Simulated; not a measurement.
`[I][Al]1[CH2][CH2]1` + `[F][GaH2]` → `[CH2]1[CH2][AlH]1` + `[F][GaH][I]`  (redistribution)

Computed with an electronic-structure code on PBE0-D4/def2-TZVP structures; ΔE is electronic, products minus reactants. CCSD(T)/CBS is the MP2 limit (def2-TZVPP, def2-QZVPP) plus CCSD(T) − MP2 in def2-TZVPP, frozen cores. DFT in def2-TZVPP. def2 core potentials past Kr. For Ga, I outer-core shells are correlated without core-valence functions, which leaves a few kJ/mol of doubt a bond. Scalar relativity is left out up to krypton.

`[I][Al]1[CH2][CH2]1`:

```xyz
8

I     2.969    0.406    2.075
Al    0.975    0.133    0.682
C    -0.729    0.617    0.012
C    -0.115   -0.732   -0.602
H    -0.864    1.419   -0.712
H    -1.643    0.474    0.586
H    -0.685   -1.630   -0.371
H     0.092   -0.686   -1.670
```

`[F][GaH2]`:

Cartesian coordinates in Å:
```
F 1.403 -0.833 -0.067
Ga -0.108 0.064 0.005
H -0.528 0.472 1.446
H -0.767 0.297 -1.384
```

`[CH2]1[CH2][AlH]1`:

```xyz
8

C     0.428    0.151    0.771
C     0.115    0.479   -0.747
Al   -0.860   -0.997   -0.038
H     0.146    0.933    1.474
H     1.450   -0.173    0.966
H     0.956    0.344   -1.426
H    -0.349    1.449   -0.918
H    -1.887   -2.188   -0.082
```

`[F][GaH][I]`:

Cartesian coordinates in Å:
```
F 1.463 -0.632 -0.754
Ga -0.079 -0.202 -0.054
I -0.156 2.073 0.884
H -1.228 -1.239 -0.076
```

```tsv
level	ΔE (kJ/mol)
BLYP-D4	15.1
CCSD(T)/def2-SVP	13.8
CCSD/def2-TZVPP	21.2
CCSD/CBS(def2)	20.1
```

**Question.** What does CCSD(T)/CBS give? (Best estimate.)

**Answer.** Computed: +21.2 kJ/mol. The listed levels differ from it by -6.1, -7.4, 0.0, -1.1 kJ/mol.

Largest T1 diagnostic among the species: 0.014.

Leaving LDA and LC-ωPBE aside and taking each functional with its dispersion term where it has one, the values, not all of them listed here, spread over 5.3 kJ/mol, from BLYP-D4 to PBE-QIDH. At CCSD(T), def2-SVP lies −7.4 kJ/mol from the extrapolated value and def2-TZVPP +1.0 kJ/mol. In def2-TZVPP, CCSD(T) changes the Hartree–Fock value by +7.2 kJ/mol (the triples alone add +1.1 kJ/mol) and MP2 changes it by +8.6 kJ/mol.

CCSD(T)/CBS has its own doubt, a few kJ/mol and more with outer-core shells, so smaller differences from it don't rank the levels.

Wall-clock times of runs on species here (4 to 8 atoms): BLYP-D4/def2-TZVPP single point (4 runs), 1.8 to 2.4 s each; CCSD(T)/def2-SVP single point (4 runs), 0.95 to 5.5 s each; PBE0-D4/def2-TZVPP single point (4 runs), 2.2 to 3.7 s each; MP2/def2-QZVPP single point (3 runs), 11 to 19 s each; PBE0-D4/def2-TZVP relaxation (4 runs), 9.5 to 29 s each; PBE0-D4/def2-TZVP vibrational analysis (4 runs), 27 s to 2.4 min each. They ran on 2 threads of Arm Neoverse V1 or Arm Neoverse V2 (where recorded). Some hosts were shared, and the program was a development build.
